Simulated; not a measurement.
C$_{2}$H$_{3}$Cl$_{2}$In (SMILES C=[CH][In]([Cl])[Cl]), singlet, at a GFN2-xTB geometry (such geometries of metal compounds can be far from the true shape) (core potentials on In).

Input for the program:
Input:
```yaml
crystal:
  periodic: [false, false, false]
  atoms:
    - {symbol: In, position_ang: [-0.03467808, -0.10862907, 0.01593818]}
    - {symbol: Cl, position_ang: [-0.54341190, -1.12487519, 2.03290872]}
    - {symbol: Cl, position_ang: [0.61676375, 2.10044074, 0.23671507]}
    - {symbol: C, position_ang: [-0.13442555, -1.08349181, -1.98401733]}
    - {symbol: C, position_ang: [0.17935813, -0.40391248, -3.06510835]}
    - {symbol: H, position_ang: [-0.44871408, -2.11820905, -1.99463523]}
    - {symbol: H, position_ang: [0.14060185, -0.85062750, -4.05200196]}
    - {symbol: H, position_ang: [0.49076097, 0.63147256, -3.02318389]}
basis:
  gaussian:
    orbitals: def2-SV_P_.json
hamiltonian:
  xc: hf
```
The basis file holds def2-SV(P) in the JSON format of the Basis Set Exchange.

Question: Estimate the number of basis functions that the program with HF/def2-SV(P) returns for this input.

Answer: 96

Question: What is the computed total energy (HF/def2-SV(P))?

Answer: -1185.4142 Eh
